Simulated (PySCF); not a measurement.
```xyz
8

Si    -0.3144     1.2014    -0.0066
Si    -1.5660    -0.4826     0.6965
Si     0.5031    -1.1122     0.2297
Si     1.8078     0.7278     0.8708
H     -0.7366     2.1950    -1.0361
H     -2.9235    -0.9953     0.3747
H      0.8587    -2.3163    -0.5760
H      2.3709     0.7822    -0.5528
```

Charge 0, multiplicity 1.

Q: Give the Mulliken and meta-Löwdin atomic charges from PBE0-D3(BJ)/def2-TZVP in PySCF.

A: 
```csv
atom,Mulliken (e),meta-Löwdin (e)
Si1,0.08,0.19
Si2,-0.04,-0.04
Si3,0.08,0.19
Si4,-0.17,-0.18
H5,0.02,-0.04
H6,0.03,-0.02
H7,0.02,-0.04
H8,-0.01,-0.07
```
